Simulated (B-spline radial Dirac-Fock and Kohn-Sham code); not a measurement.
# Electron momentum distribution of Cf⁴⁰⁺: Compton profiles

System: the Cf⁴⁰⁺ ion in the configuration [Kr] 4d10 4f12.

The run's input, task.json:

```json
{"items": [{
  "Z": 98,
  "q": 40,
  "cfg": [[1, 0, 2], [2, 0, 2], [2, 1, 6], [3, 0, 2], [3, 1, 6], [3, 2, 10], [4, 0, 2], [4, 1, 6], [4, 2, 10], [4, 3, 12]],
  "A": 251,
  "rrms": 5.8435,
  "do": ["scatter"],
  "s": [0.0, 0.05, 0.1, 0.15, 0.2, 0.25, 0.3, 0.35, 0.4, 0.45, 0.5, 0.6, 0.7, 0.8, 0.9, 1.0, 1.1, 1.2, 1.4, 1.6, 1.8, 2.0, 2.5, 3.0, 3.5, 4.0, 5.0, 6.0],
  "pz": [0, 0.1, 0.15, 0.21, 0.31, 0.45, 0.65, 0.95, 1.4, 2.0, 2.9, 4.3, 6.2, 9.1, 13.0, 19.0, 28.0, 41.0, 59.0, 86.0, 130.0],
  "hv_scatter": [1000, 5000, 8047.8, 10000, 30000, 100000, 500000, 1000000]
}]}
```

Launch: `python xray_run.py task.json out`

Calculated with a radial finite-basis atomic code, using the impulse approximation on Dirac-Fock densities. pz is in atomic units of momentum; subshell profiles are per electron, for a selection of subshells; open shells are spread over both j values by their weights.

```
  pz   J total   J 3p3/2   J 4d3/2   J 4d5/2   J 4f7/2
   0     2.270    0.0348    0.0508    0.0522    0.0396
0.65     2.265    0.0348    0.0508    0.0522    0.0396
0.95     2.259    0.0348    0.0508    0.0522    0.0396
 1.4     2.245    0.0348    0.0507    0.0522    0.0396
   2     2.217    0.0348    0.0507    0.0521    0.0396
 2.9     2.156    0.0347    0.0505    0.0519    0.0396
 4.3     2.008    0.0341    0.0488    0.0500    0.0394
 6.2     1.716    0.0322    0.0416    0.0418    0.0378
 9.1     1.209    0.0263    0.0226    0.0216    0.0298
  13    0.7220    0.0157   0.00586   0.00528    0.0155
  19    0.3683   0.00467   0.00232   0.00245   0.00398
  28    0.1620   0.00156   0.00160   0.00154  0.000463
  41   0.06336   0.00129  0.000388  0.000327  2.79e-05
  59   0.02367  0.000480  4.89e-05  3.58e-05  1.14e-06
  86  0.008465  8.65e-05  3.71e-06  2.21e-06    < 1e-6
 130  0.002630  8.42e-06    < 1e-6    < 1e-6    < 1e-6
```

J(0) = 2.270. The 4d5/2 subshell gives the largest part, 14 %.

Mean momentum ⟨p⟩ by subshell (a.u.): 1s1/2 127, 2s1/2 44.9, 2p1/2 57.9, 2p3/2 44.6, 3s1/2 22.0, 3p1/2 26.2, 3p3/2 22.2, 3d3/2 26.6, 3d5/2 25.5, 4s1/2 12.1, 4p1/2 13.6, 4p3/2 12.1, 4d3/2 13.7, 4d5/2 13.3, 4f5/2 14.8, 4f7/2 14.6.
